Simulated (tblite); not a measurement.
C₇H₁₂OSi.
Numbering: `[CH:1]#[C:2][C@:3]([CH3:4])([SiH2:5][CH3:6])[C:7]([CH3:8])=[O:9]` (hydrogens: H10 on C1; H11, H12, H13 on C4; H14, H15 on Si5; H16, H17, H18 on C6; H19, H20, H21 on C8)

Computed with GFN2-xTB (tblite), gas phase: L-BFGS steps from a force-field or distance-geometry start until the largest atomic force falls under 0.01 eV/Å.

Step 51: E = -729.8093 eV
```
atom  x, y, z in Å  |  force x, y, z in eV/Å
C1     -1.3757    2.6468    0.4560    0.003  -0.011   0.004
C2     -0.8623    1.5640    0.4502   -0.004   0.004   0.007
C3     -0.2180    0.2740    0.4792   -0.002   0.002  -0.003
C4      0.1534   -0.1127    1.9141   -0.002   0.008  -0.002
Si5     1.3934    0.3955   -0.6049    0.039   0.002  -0.026
C6      2.2821   -1.2737   -0.6155   -0.003  -0.001   0.005
C7     -1.0371   -0.8076   -0.1668   -0.012  -0.014   0.011
C8     -2.0466   -0.3479   -1.1857   -0.012  -0.009  -0.007
O9     -0.8615   -1.9787    0.0853   -0.005   0.019  -0.004
H10    -1.8380    3.5885    0.4579    0.006  -0.010   0.006
H11     0.5394   -1.1292    1.9269   -0.004   0.014   0.009
H12     0.9007    0.5641    2.3227    0.000  -0.001  -0.005
H13    -0.7302   -0.0745    2.5511    0.005   0.000   0.004
H14     2.2065    1.4495    0.0111   -0.006  -0.001   0.004
H15     0.9854    0.8044   -1.9557    0.004   0.001   0.007
H16     2.6538   -1.5296    0.3730    0.009  -0.007  -0.004
H17     3.1302   -1.2640   -1.2935   -0.018   0.011   0.000
H18     1.6100   -2.0687   -0.9279    0.010  -0.008   0.013
H19    -1.5809    0.3258   -1.9012   -0.013   0.002   0.003
H20    -2.4724   -1.2074   -1.6968   -0.002  -0.008  -0.029
H21    -2.8409    0.1988   -0.6802    0.007   0.008   0.007
```

Step 52: E = -729.8094 eV
```
atom  x, y, z in Å  |  force x, y, z in eV/Å
C1     -1.3774    2.6459    0.4562    0.005  -0.011   0.003
C2     -0.8626    1.5638    0.4501    0.001   0.008   0.006
C3     -0.2166    0.2746    0.4785   -0.026  -0.008  -0.001
C4      0.1538   -0.1129    1.9133   -0.003   0.009   0.001
Si5     1.3938    0.3958   -0.6052    0.043  -0.001  -0.027
C6      2.2814   -1.2736   -0.6151    0.000  -0.004   0.005
C7     -1.0364   -0.8072   -0.1668   -0.017  -0.023   0.000
C8     -2.0466   -0.3480   -1.1853   -0.012  -0.004  -0.011
O9     -0.8611   -1.9785    0.0849    0.000   0.024   0.000
H10    -1.8396    3.5877    0.4577    0.004  -0.011   0.007
H11     0.5354   -1.1309    1.9269   -0.003   0.012   0.007
H12     0.9036    0.5608    2.3218    0.005   0.004  -0.003
H13    -0.7297   -0.0704    2.5500    0.002  -0.001   0.009
H14     2.2067    1.4483    0.0123    0.000   0.008   0.006
H15     0.9887    0.8052   -1.9563   -0.001   0.003   0.001
H16     2.6574   -1.5262    0.3726    0.010  -0.010  -0.004
H17     3.1264   -1.2655   -1.2967   -0.014   0.009  -0.001
H18     1.6082   -2.0698   -0.9223    0.009  -0.006   0.013
H19    -1.5817    0.3284   -1.8989   -0.013   0.001   0.000
H20    -2.4706   -1.2072   -1.6990    0.002  -0.002  -0.020
H21    -2.8421    0.1966   -0.6794    0.007   0.004   0.008
```

Problem. Estimate the geometry and energy of step 53. (The exact step hangs on the optimiser's Hessian estimate; all steps are aligned on step 52, rigid shifts and turns removed.)

Solution. E = -729.8096 eV, largest force 0.041 eV/Å
```
atom  x, y, z in Å  |  force x, y, z in eV/Å
C1     -1.3791    2.6448    0.4562    0.006  -0.006   0.002
C2     -0.8629    1.5634    0.4503    0.007   0.007   0.002
C3     -0.2155    0.2750    0.4779   -0.038  -0.016  -0.002
C4      0.1543   -0.1129    1.9127   -0.005   0.007   0.003
Si5     1.3948    0.3962   -0.6059    0.030  -0.004  -0.015
C6      2.2804   -1.2736   -0.6144    0.005  -0.007   0.004
C7     -1.0360   -0.8070   -0.1668   -0.018  -0.021  -0.013
C8     -2.0466   -0.3481   -1.1852   -0.010   0.001  -0.013
O9     -0.8602   -1.9784    0.0840    0.002   0.017   0.006
H10    -1.8413    3.5865    0.4573    0.001  -0.008   0.008
H11     0.5311   -1.1326    1.9272    0.000   0.008   0.005
H12     0.9073    0.5573    2.3207    0.008   0.010  -0.003
H13    -0.7289   -0.0658    2.5493    0.000  -0.002   0.013
H14     2.2066    1.4474    0.0140    0.008   0.016   0.008
H15     0.9920    0.8062   -1.9568   -0.006   0.006  -0.008
H16     2.6613   -1.5226    0.3722    0.012  -0.012  -0.001
H17     3.1218   -1.2669   -1.3003   -0.007   0.003  -0.003
H18     1.6062   -2.0711   -0.9157    0.006  -0.006   0.012
H19    -1.5826    0.3314   -1.8963   -0.011   0.001  -0.003
H20    -2.4686   -1.2067   -1.7022    0.006   0.005  -0.010
H21    -2.8430    0.1944   -0.6785    0.004  -0.001   0.007
```

The energy changes by -0.0002 eV. The first-order estimate −F·Δx gives -0.0002 eV and the mean of the old and new forces, exact on a quadratic surface, -0.0002 eV. The step makes an angle of 80° with the force vector and moves no atom by more than 0.007 Å.

The cost below is that of the whole relaxation. Time: 1.3 s. Hardware: an Arm Neoverse N1 with one thread, on a shared host.
